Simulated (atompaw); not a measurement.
# LDA (PW92) PAW (atompaw) dataset for tin (Sn), scalar-relativistic all-electron reference.

- Element: tin
- Generator: atompaw 4.2.0.5
- Type: PAW
- Functional: LDA (PW92)
- Relativity: scalar-relativistic
- Frozen core: [Kr] 4d10
- Valence charge: 4
- Reference configuration: 5s1 5p0 (charge +3)
- Partial waves: 5s (bound): rc 1.60 bohr; 5s channel at -2.25 Ry: rc 1.60 bohr; 5p (bound, empty): rc 2.30 bohr; 5p channel at 0.5 Ry: rc 2.30 bohr
- Local potential: ultrasoft scheme with l = 2 at -0.5 Ry, radius 1.60 bohr
- Core correction: smooth core density matched at 2.20 bohr
- Augmentation charge: besselshape compensation charge, radius 2.20 bohr; PAW radius 2.30 bohr; waves and projectors: custom polynom vanderbiltortho

Does the generator finish with these settings?

Yes, a potential is produced.

Estimate the cutoffs (Ry, on a coarse ladder) from which the occupation-weighted sum of valence levels, in a spherical-Bessel basis at the reference potential, stays within 10 and 1 mRy of its value at 400 Ry.

30 Ry and 35 Ry.

What does a ghost test show?

Ghost states, extra bound levels that the all-electron valence spectrum of the same l lacks: s at -75.7 eV, p at -59.3 eV. A true bound ghost makes a file unfit for plane-wave use.

Is the overlap operator S = 1 + Σ q|β⟩⟨β| positive definite (Bessel basis up to 400 Ry)?

Yes: its lowest eigenvalue is 0.23 (p channel).

Timing: the atompaw run behind this took 1.7 s on one thread (processor not recorded).
